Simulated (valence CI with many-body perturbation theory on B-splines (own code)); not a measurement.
Questions on Cf85+

Method: relativistic CI+MBPT: three valence electrons over a frozen Dirac-Fock core [Ne], a basis of 9 s, 9 p, 8 d, 6 f, 3 g, 1 h functions for each j, with the one-electron correlation potential Σ1, the two-electron term Σ2, the three-electron term Σ3, Breit, model QED; selected CI, second order for the rest, scaled by the run's own slope (own B-spline code, finite nucleus).

The last digits are not significant, and no measured levels were compared; by estimate large intervals hold to a few tenths of a per cent, small ones and those within an open d or f shell to about a per cent.

Levels are named by their leading jj configuration (3d3/2^4 stands for four electrons in 3d with j = 3/2), which in mixed levels can hold well under half, so a name can repeat and another be missing.

Rates and lifetimes use the calculated energies. Strong lines usually hold to 10 to 20 %, long lifetimes can be off by a factor of two.

(1) What is the ground level?

(2) Among levels below 3670.1 eV, which E1 lines absorb most strongly from the ground level?

(3) What are the static dipole polarisabilities of the lowest levels?

(4) What is the ionisation energy?

(5) Where does the other parity begin?

(6) How well does LS coupling describe the low levels?

## Answers

(1) (3s^2 3p1/2) J=1/2, composition 100 % 3s2.3p 2P°, g = 0.628.

(2) to (3s^2 3d3/2) J=3/2 at 0.6873 nm, f = 0.846; to (3s 3p1/2 3p3/2) J=1/2 at 0.7064 nm, f = 0.313; to (3s 3p1/2 3p3/2) J=3/2 at 0.7152 nm, f = 0.0843.

(3) (3s^2 3p1/2) J=1/2 0.000591 bohr³, of which the core gives 1.18e-05.

(4) 13659 eV; NIST lists 13660 ± 220 eV (theoretical).

(5) At (3s 3p1/2^2) J=1/2, 271.5 eV.

(6) Among the lowest 20 levels the leading LS term, summed over configurations, holds 60 % on average. For single configurations the figures are 56 % in LS and 93 % in jj coupling. Terms mix most in the J = 3/2 level at 2072.7 eV, where the leading one holds 37 %.

Run time: the calculation behind this took 16 s (wall time) on one thread of Arm Neoverse V1. The host was shared with other jobs, which can slow a run.
